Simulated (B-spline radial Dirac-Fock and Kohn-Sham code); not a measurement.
# X-ray form factors of radon in several charge states

Method: Dirac-Fock orbitals of the configuration average with a finite nucleus. Computed with a radial B-spline solver.

Configurations: Rn¹¹⁺ [Xe] 4f14 5d7; Rn¹⁴⁺ [Xe] 4f14 5d4; Rn¹⁵⁺ [Xe] 4f14 5d3; Rn¹⁶⁺ [Xe] 4f14 5d2; Rn¹⁷⁺ [Xe] 4f14 5d1. The first column is f₀ of Rn¹¹⁺, the others are differences from it.

```csv
s (Å⁻¹),Rn¹¹⁺,Δ Rn¹⁴⁺,Δ Rn¹⁵⁺,Δ Rn¹⁶⁺,Δ Rn¹⁷⁺
0,75.000,-3.000,-4.000,-5.000,-6.000
0.1,73.552,-2.718,-3.634,-4.553,-5.476
0.2,69.576,-1.998,-2.693,-3.401,-4.121
0.3,63.990,-1.128,-1.548,-1.987,-2.444
0.4,57.847,-0.392,-0.564,-0.756,-0.968
0.5,51.961,+0.064,+0.059,+0.040,+0.007
0.7,42.320,+0.237,+0.322,+0.408,+0.496
0.9,35.282,+0.046,+0.071,+0.102,+0.137
1.1,29.778,-0.067,-0.088,-0.109,-0.128
1.4,23.353,-0.051,-0.072,-0.096,-0.122
```
